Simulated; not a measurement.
```yaml
crystal:
  periodic: [false, false, false]
  atoms:
    - {symbol: Si, position_ang: [-1.513852, 0.631453, -2.738102]}
    - {symbol: Si, position_ang: [-1.637544, 0.552308, 1.640477]}
    - {symbol: Si, position_ang: [0.499112, -1.544920, -2.900077]}
    - {symbol: Si, position_ang: [0.495561, -1.502759, 1.658679]}
    - {symbol: Si, position_ang: [0.689101, 0.620253, -0.625844]}
    - {symbol: Si, position_ang: [0.450319, 0.686684, 3.946292]}
    - {symbol: C, position_ang: [-0.604899, -0.588688, -3.902541]}
    - {symbol: C, position_ang: [-0.506731, -0.510937, 0.558975]}
    - {symbol: C, position_ang: [-0.573296, 1.738290, -1.797145]}
    - {symbol: C, position_ang: [-0.554757, 1.632988, 2.738231]}
    - {symbol: C, position_ang: [1.625929, -0.541189, -1.652443]}
    - {symbol: C, position_ang: [1.629655, -0.502418, 2.939464]}
    - {symbol: H, position_ang: [-2.708192, -0.180640, -1.959210]}
    - {symbol: H, position_ang: [-2.493816, 1.441885, -3.802065]}
    - {symbol: H, position_ang: [-2.550549, -0.295216, 2.370655]}
    - {symbol: H, position_ang: [-2.554553, 1.350872, 0.780660]}
    - {symbol: H, position_ang: [-0.237139, -2.616206, -2.105414]}
    - {symbol: H, position_ang: [1.407561, -2.382624, -3.752669]}
    - {symbol: H, position_ang: [-0.396858, -2.467631, 2.566567]}
    - {symbol: H, position_ang: [1.639430, -2.461868, 0.889468]}
    - {symbol: H, position_ang: [1.333213, 1.435197, 0.298728]}
    - {symbol: H, position_ang: [-0.301446, -0.253069, 4.795160]}
    - {symbol: H, position_ang: [1.529589, 1.657829, 4.740965]}
    - {symbol: H, position_ang: [-1.348341, -1.160344, -4.447301]}
    - {symbol: H, position_ang: [-0.100399, -0.106303, -4.537315]}
    - {symbol: H, position_ang: [-1.193917, -1.153208, -0.130681]}
    - {symbol: H, position_ang: [-1.262682, 2.104214, -1.238548]}
    - {symbol: H, position_ang: [0.200020, 2.348665, -2.330472]}
    - {symbol: H, position_ang: [-1.224680, 2.278149, 3.428151]}
    - {symbol: H, position_ang: [-0.096628, 2.320529, 2.185739]}
    - {symbol: H, position_ang: [2.332119, -1.124257, -1.039867]}
    - {symbol: H, position_ang: [2.249590, 0.169982, -2.166983]}
    - {symbol: H, position_ang: [2.174192, -1.288832, 3.532600]}
    - {symbol: H, position_ang: [2.370881, 0.029443, 2.260789]}
basis:
  gaussian: {orbitals: STO-3G, fitting: {mean_field: cc-pVTZ-jkfit}}
hamiltonian: {xc: {name: PBE0-DH}}
accuracy: high
scf: {omitted_lower_state_checks: [starts]}
```

```sh
$ dft run in.yaml --threads 2 --pin off --events-out ev --progress --plain --max-ram 32768MiB --backend cuda --devices 0, --max-vram 18GiB
```

Shortened log:

```
Functional definition: PBE0-DH
1860 factors; integrals over basis functions are off by at most 8.7e-4 eV
mean field evaluation 1: about -53183.8421 eV, gradient 3.0e1 eV
mean field evaluation 2: about -53183.8456 eV, gradient 3.0e1 eV
mean field evaluation 4: about -53187.2509 eV, gradient 2.2e0 eV
mean field evaluation 8: about -53187.2666 eV, gradient 2.5e-2 eV
mean field evaluation 16: about -53187.2666 eV, gradient 1.0e-6 eV
mean field -53187.26664947 eV, -1954.5959977439 hartree, gradient 7.6e-8 eV, S^2 0.000000; 0 other end points of the search recorded, 0 dependent functions left out
36 core orbitals not correlated: weight in the atoms' cores, before any rotation towards them, 0.999 or more for the frozen orbitals, at most 0.000 for the correlated occupied ones
reference -53187.26665169 eV, -1954.5959978255 hartree; 35, 35 occupied and 35, 35 virtual orbitals, 1860 factors
second order -20.37281233 eV of doubles, -0.00000000 eV of singles
Total energy: -53189.81325323 eV, -1954.6895837060 hartree
Checks for a lower state left out: starts
```

Hardware: 2 threads of AMD EPYC 7R13 on a shared host and a share (18 GiB) of an NVIDIA H100 80GB HBM3. Wall time 6 s, peak host memory 0.99 GiB.

Correlated methods freeze 36 core orbitals.
